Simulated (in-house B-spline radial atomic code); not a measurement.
**Lr31+: [Xe] 4f14 5d4**

Method: Dirac-Kohn-Sham relativistic LDA, spherical fractional occupations, Fermi nucleus of rms radius 5.94651 fm. Calculated with a radial B-spline atomic code at the basis-set limit.

Effective charges: Z_r = [3n² - l(l+1)]/(2<r>) from the radius, Z_e = n√(-2ε) from the energy, and Slater's rules. Values are occupation-weighted means over j. An effective charge above Z reflects the relativistic contraction of the inner shells.

```csv
shell,electrons,ε (eV),<r> (bohr),Z_r,Z_e,Slater
1s,2,-152880,0.0115,130.42,106.00,102.70
2s,2,-30631,0.04731,126.84,94.90,98.85
2p,6,-25268,0.04542,110.09,86.19,98.85
3s,2,-8682.3,0.1238,109.02,75.78,91.75
3p,6,-7199.3,0.1293,96.67,69.01,91.75
3d,10,-5833.3,0.1202,87.37,62.12,81.85
4s,2,-2993.5,0.2653,90.47,59.33,75.25
4p,6,-2498.3,0.2872,80.08,54.20,75.25
4d,10,-1991.8,0.2983,70.39,48.40,63.85
4f,14,-1538,0.2845,63.26,42.53,52.45
5s,2,-1327.7,0.5135,73.02,49.39,45.35
5p,6,-1147.9,0.5624,64.90,45.93,45.35
5d,4,-953.4,0.6122,56.35,41.86,33.95
```

The least bound orbital is 5d5/2 at -943.8 eV, and it is also the most diffuse (<r> = 0.6186 bohr).

Spin-orbit splittings of the orbital energies (j = l + 1/2 above j = l - 1/2 when positive): 2p 6708 eV, 3p 1596 eV, 3d 301.8 eV, 4p 446.2 eV, 4d 79.07 eV, 4f 22.87 eV, 5p 138.8 eV, 5d 24.1 eV.

For the 1s electron the small component carries 16.5 % of the norm, the zero-frequency Breit interaction raises the level by 757.7 eV, self-energy by 558.8 eV, and vacuum polarisation lowers it by 166.9 eV.

Run time: the run behind this needed 1.4 s of wall time on one thread (processor not recorded).
